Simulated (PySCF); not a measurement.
Cost of response and excited-state runs on SMILES [C-]#[N+]/C=C1/C=CC=C([Se]C)C=C1, C₁₀H₉NSe

Geometry:
```
atom   x (Å)   y (Å)   z (Å)
  C1  -4.410  -2.616  -0.614
  N2  -3.899  -1.579  -0.426
  C3  -3.335  -0.379  -0.204
  C4  -1.991  -0.152  -0.218
  C5  -1.539   1.195   0.034
  C6  -0.290   1.678   0.195
  C7   0.966   1.000   0.183
  C8   1.201  -0.303  -0.097
 Se9   2.969  -1.039  -0.048
 C10   4.054   0.432   0.624
 C11   0.246  -1.311  -0.478
 C12  -1.094  -1.248  -0.523
 H13  -4.039   0.416   0.004
 H14  -2.345   1.916   0.108
 H15  -0.210   2.742   0.383
 H16   1.813   1.630   0.418
 H17   3.666   0.766   1.584
 H18   4.073   1.245  -0.098
 H19   5.058   0.034   0.752
 H20   0.703  -2.259  -0.749
 H21  -1.607  -2.153  -0.828
```

PySCF with density fitting, on 1 thread of an Arm Neoverse V1, shared host. Command: `OMP_NUM_THREADS=1 python excited_run.py task.json out`

(1) How long does this run take, and how much memory?
- excited states, PBE0/def2-SVP; Tamm-Dancoff; spin-orbit couplings; 6 states; 6 triplets; quadratic response for 4 states

## Answers

(1) 
| run | level | basis functions | wall time | peak memory (GiB) |
| --- | --- | --- | --- | --- |
| excited states | PBE0/def2-SVP | 231 | 89 s | 0.92 |

Times from a shared host are rough.
